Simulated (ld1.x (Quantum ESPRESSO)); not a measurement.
# Logarithmic derivatives: Ne, PAW

neon (Ne), PAW, made with ld1.x (Quantum ESPRESSO) 7.5 (PBE, scalar-relativistic). Core [He], reference 2s2 2p5 (charge +1). Waves: 2s (bound): rcut 0.55, rcutus 0.75 bohr; 2s channel at -3.6 Ry: rcut 0.55, rcutus 0.75 bohr; 2p (bound): rcut 1.60, rcutus 1.85 bohr; 2p channel at -2 Ry: rcut 1.60, rcutus 1.85 bohr; 3d channel at 0.35 Ry: rcut 1.60, rcutus 1.75 bohr; 3d channel at 2.9 Ry: rcut 1.60, rcutus 1.75 bohr. Local part: all-electron potential smoothed inside 0.80 bohr (lloc = -1). Core correction: Bessel-smoothed model core inside 0.35 bohr. Augmentation charge: BESSEL, radius 0.40 bohr.

The phase is arctan(r·u′/u) with u = r·R(r), unwrapped; energies in Ry, scanned from -6 to 5 Ry. A pole is an energy at which the radial function vanishes at the test radius. The pseudo phase is shifted by a multiple of π to meet the all-electron one at the reference energy, and phase errors are pseudo minus all-electron; the curves can meet again beyond the range given. Levels narrower than the energy grid can be missing from the lists of poles.

```json
{"channel": "s", "radius (bohr)": "2.00", "reference energy (Ry)": "-4.09", "poles, all-electron": "-3.93", "poles, pseudo": "-3.93", "unbroken range about the reference energy with phases within 0.05 rad": "the whole range", "phase error 1 Ry above the reference energy (rad)": "-0.000"}
{"channel": "p", "radius (bohr)": "2.00", "reference energy (Ry)": "-2.37", "poles, all-electron": "-2.14", "poles, pseudo": "-2.14, 1.88", "unbroken range about the reference energy with phases within 0.05 rad": "below 0.0", "phase error 1 Ry above the reference energy (rad)": "-0.001"}
{"channel": "d", "radius (bohr)": "2.00", "reference energy (Ry)": "0.35", "poles, all-electron": "4.53", "poles, pseudo": "3.95, 4.61", "unbroken range about the reference energy with phases within 0.05 rad": "below 3.9", "phase error 1 Ry above the reference energy (rad)": "-0.000"}
```

Phases in the d channel:

```csv
E (Ry),all-electron,pseudo
-6.00,1.371,1.371
-5.48,1.363,1.363
-4.96,1.353,1.353
-4.44,1.342,1.342
-3.92,1.329,1.328
-3.40,1.313,1.313
-2.88,1.294,1.294
-2.36,1.271,1.271
-1.84,1.241,1.241
-1.32,1.202,1.202
-0.80,1.147,1.147
-0.28,1.063,1.063
0.24,0.925,0.925
0.76,0.659,0.659
1.28,0.109,0.109
1.80,-0.631,-0.631
2.32,-1.079,-1.079
2.84,-1.297,-1.297
3.36,-1.419,-1.419
3.88,-1.499,-1.512
4.40,-1.558,-4.691
4.92,-1.608,-4.741
```

Run time: the run behind this needed 0.86 s on one thread (processor not recorded).
